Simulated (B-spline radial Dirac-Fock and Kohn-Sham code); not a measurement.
Model: Dirac-Fock orbitals of the configuration average with a finite nucleus. Program: a radial B-spline solver.

**Question.** This computed X-ray form factor belongs to an atom or ion in its tabulated ground configuration. Which?

```csv
sin θ/λ (Å⁻¹),f₀
0.08,20.890
0.13,20.711
0.21,20.260
0.42,18.267
1.36,8.026
1.72,6.441
2.17,5.349
3.46,3.060
5.51,1.428
```

**Answer.** Zr¹⁹⁺, with 21 electrons in [Ar] 3d3. f₀ tends to the number of electrons as s goes to zero, which the first rows give only roughly, and the rate of fall reflects the nuclear charge, 40.

**Question.** This computed X-ray form factor belongs to an atom or ion in its tabulated ground configuration. Which?

```csv
sin θ/λ (Å⁻¹),f₀
0.07,19.989
0.1,19.978
0.38,19.687
0.59,19.257
0.74,18.851
1.78,14.568
2.22,12.548
3.45,8.225
4.3,6.604
```

**Answer.** Rn⁶⁶⁺, with 20 electrons in [Ar] 3d2. f₀ tends to the number of electrons as s goes to zero, which the first rows give only roughly, and the rate of fall reflects the nuclear charge, 86.

**Question.** This computed X-ray form factor belongs to an atom or ion in its tabulated ground configuration. Which?

| sin θ/λ (Å⁻¹) | f₀ |
| --- | --- |
| 0.15 | 1.999 |
| 0.2 | 1.998 |
| 0.3 | 1.996 |
| 0.45 | 1.990 |
| 0.7 | 1.976 |
| 0.8 | 1.969 |
| 1.6 | 1.880 |
| 1.8 | 1.850 |
| 6 | 0.968 |

**Answer.** Zn²⁸⁺, with 2 electrons in 1s2. f₀ tends to the number of electrons as s goes to zero, which the first rows give only roughly, and the rate of fall reflects the nuclear charge, 30.
